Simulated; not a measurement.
Consider the ligand exchange at a B–C bond: `BC=C=O` + `COC(O)S` → `BSC(O)OC` + `C=C=O`.

Computed with an electronic-structure code on PBE0-D4/def2-TZVP structures; ΔE is electronic, products minus reactants. CCSD(T)/CBS adds triple-zeta CCSD(T) − MP2 to the extrapolated MP2 energy (def2 sets, frozen cores). This one scheme is used for every species. Functionals use def2-TZVPP. One conformer a species, not always the lowest.

`BC=C=O`:

Cartesian coordinates in Å:
```
B 0.770 0.411 -0.634
C 0.089 -0.475 0.374
C -1.188 -0.209 0.613
O -2.289 0.055 0.790
H 1.921 0.226 -0.895
H 0.159 1.292 -1.163
H 0.538 -1.300 0.915
```

`COC(O)S`:

Z-matrix (Å, degrees):
```
C
O 1 1.415
H 1 1.093 2 111.5
H 1 1.098 2 110.8 3 -121.8
H 1 1.089 2 106.5 3 119.7
C 2 1.373 1 113.3 3 65.8
S 6 1.817 2 109.6 1 170.6
O 6 1.398 2 108.5 1 -65.9
H 6 1.104 2 110.7 1 55.6
H 7 1.344 6 94.2 2 59.8
H 8 0.962 6 108.1 2 -170.6
```

`BSC(O)OC`:

Cartesian coordinates in Å:
```
B -0.327 2.299 -0.429
S 1.013 1.225 -0.086
C 0.404 -0.441 -0.698
O 1.147 -0.871 -1.761
O 0.482 -1.375 0.313
C -0.464 -1.207 1.345
H -1.335 1.876 -0.912
H -0.185 3.450 -0.154
H -0.622 -0.274 -1.042
H 2.012 -1.147 -1.435
H -0.349 -2.057 2.016
H -1.485 -1.199 0.944
H -0.291 -0.279 1.899
```

`C=C=O`:

Cartesian coordinates in Å:
```
C 0.473 0.006 0.265
C -0.668 -0.009 -0.374
O -1.677 -0.023 -0.939
H 1.143 0.843 0.134
H 0.729 -0.818 0.913
```

(1) Is it downhill or uphill in electronic energy at CCSD(T)/CBS, and by how much? (An estimate is asked.)

(2) What do these levels give: ωB97X-V, ωB97M-V, PBE, PBE0, HF/def2-TZVPP, SCS-MP2/def2-TZVPP, CCSD/def2-TZVPP, HF/def2-QZVPP, MP2/def2-QZVPP, HF/CBS(def2), MP2/CBS(def2), CCSD/CBS(def2)? (An estimate is asked.)

Largest T1 diagnostic among the species: 0.017.

Answers

(1) The program gave: Downhill: ΔE = -5.7 kcal/mol.

(2) The calculation gave: ωB97X-V -5.4, ωB97M-V -5.4, PBE -6.7, PBE0 -5.9, HF/def2-TZVPP -2.4, SCS-MP2/def2-TZVPP -4.8, CCSD/def2-TZVPP -5.0, HF/def2-QZVPP -2.2, MP2/def2-QZVPP -5.3, HF/CBS(def2) -2.1, MP2/CBS(def2) -5.4, CCSD/CBS(def2) -5.1 kcal/mol.

From PBE to PBE0 (25 % exact exchange), in def2-TZVPP and without D4, ΔE moves by +0.8 kcal/mol. The D4 term adds −0.9 kcal/mol with B3LYP and −0.6 kcal/mol with PBE0; it sums over pairs of atoms, weighted by their polarisabilities, and B3LYP, whose exchange is more repulsive, gets the larger term. In def2-TZVPP, CCSD(T) changes the Hartree–Fock value by −3.3 kcal/mol (the triples alone add −0.6 kcal/mol) and MP2 changes it by −2.9 kcal/mol.

B3LYP here is the variant with VWN-RPA as its local correlation; programs differ in this.

Wall times of runs on species here (5 to 13 atoms): PBE0-D4/def2-TZVPP single point (4 runs), 0.8 to 4 s each on 2 to 4 threads, plus one NVIDIA H100 GPU for one of the runs; B97M-V/def2-TZVPP single point (2 runs), 2.5 to 5.5 s each on 2 threads; wB97M-V/def2-TZVPP single point (4 runs), 3.3 to 12 s each on 2 to 4 threads, plus one NVIDIA H100 GPU for one of the runs; PBE0-D4/def2-TZVP relaxation (4 runs), 6 to 30 s each on 2 to 4 threads, plus one NVIDIA H100 GPU for one of the runs; CCSD(T)/def2-TZVPP single point (4 runs), 6 to 37 s each on 2 to 4 threads, plus one NVIDIA H100 GPU for one of the runs; CCSD(T)/def2-QZVPP single point, 61 s on 2 threads. They ran on various AMD EPYC, Arm Neoverse and Intel Xeon processors (where recorded). Some hosts and some GPUs were shared, so the times are rough. The program was a development build.
